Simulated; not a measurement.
Start from `OCC[SiH2]Cl` and change one atom or group to get `[SiH3]C[SiH2]Cl`.

PBE0-D4/def2-TZVP geometries, multiplicity 1. Each molecule was computed in one conformer, which needn't be the lowest.

```csv
property,`OCC[SiH2]Cl`
HOMO–LUMO gap (B3LYP/def2-TZVPP) / eV,7.79
LUMO energy (ωB97M-V/def2-TZVPP) / eV,2.02
HOMO–LUMO gap (PBE0/def2-TZVPP) / eV,8.26
zero-point energy (PBE0-D4/def2-TZVP) / kJ/mol,235.1
LUMO energy (PBE/def2-TZVPP) / eV,-0.60
HOMO energy (PBE/def2-TZVPP) / eV,-6.35
```

Question: What does the change do to each property? (Estimate.)

Answer: Computed: 
```
                                      property  `[SiH3]C[SiH2]Cl`  shift
         HOMO–LUMO gap (B3LYP/def2-TZVPP) / eV               8.22   0.43
         LUMO energy (ωB97M-V/def2-TZVPP) / eV               1.76  -0.26
          HOMO–LUMO gap (PBE0/def2-TZVPP) / eV               8.65   0.39
zero-point energy (PBE0-D4/def2-TZVP) / kJ/mol              185.7  -49.4
             LUMO energy (PBE/def2-TZVPP) / eV              -0.90  -0.30
             HOMO energy (PBE/def2-TZVPP) / eV              -7.38  -1.03
```

With PBE0 the HOMO falls by 0.70 eV and the LUMO falls by 0.31 eV, so the gap widens by about 0.39 eV. PBE moves the HOMO by -1.03 eV and ωB97M-V by -0.53 eV. The zero-point energy changes by -49.4 kJ/mol with -3 modes.

B3LYP here is the variant with VWN-RPA as its local correlation; programs differ in this.

Positive LUMOs are unbound, so they and the gaps depend on the basis.

Wall times of runs on species here (11 to 12 atoms): PBE0-D4/def2-TZVPP single point (2 runs), 3.6 to 5.5 s each; B97M-V/def2-TZVPP single point (2 runs), 14 to 15 s each; wB97M-V/def2-TZVPP single point (2 runs), 14 to 19 s each; PBE0-D4/def2-TZVP relaxation (2 runs), 22 to 28 s each; PBE0-D4/def2-TZVP vibrational analysis (2 runs), 3.5 to 3.6 min each. They ran on 4 threads of Arm Neoverse V1 (where recorded). Some hosts were shared, and the program was a development build.
